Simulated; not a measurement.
Values are calculated unless marked as measured or tabulated.
Mn16+, configuration [He] 2s1 2p5 3p1 (not the ground configuration). Level of theory: scalar-relativistic Kohn-Sham, exchange-only PBE, spin-polarised, spherical densities, finite nucleus; open shells are filled with parallel spins first; Fermi nuclear charge, rms radius 3.7057 fm (a radial shooting solver on a logarithmic mesh with Libxc functionals).

Local quantities along the radius. ELF = 1/(1 + alpha^2) is the electron localisation function; alpha = (tau - tau_W)/tau_unif compares the Pauli kinetic energy density with that of the uniform gas (summed over spins). tau is taken from the large components.

r (bohr)	ELF	alpha
0.002521	1.000	0.01485
0.003129	1.000	0.01518
0.003914	1.000	0.01575
0.004858	1.000	0.01660
0.006078	1.000	0.01787
0.007604	1.000	0.01970
0.009437	1.000	0.02222
0.01181	0.999	0.02604
0.01477	0.999	0.03182
0.01833	0.998	0.04052
0.02293	0.997	0.05535
0.02846	0.994	0.08026
0.03561	0.984	0.1285
0.04455	0.951	0.2261
0.05529	0.850	0.4208
0.06917	0.602	0.8129
0.08654	0.356	1.346
0.1074	0.302	1.519
0.1344	0.436	1.137
0.1668	0.641	0.7488
0.2086	0.764	0.5556
0.261	0.774	0.5403
0.324	0.630	0.7666
0.4053	0.254	1.716
0.503	0.116	2.760
0.6293	0.237	1.795
0.7873	0.360	1.334
0.9771	0.230	1.830
1.222	0.051	4.304
1.529	0.003	17.41
1.898	0.000	122.5

On this mesh the ELF has minima near r = 0.11, 0.50 bohr, which separate the shells, and maxima near 0.23 (0.78), 0.79 (0.36).

Time and hardware: the calculation behind this took 0.12 s of wall time on one thread (processor not recorded).
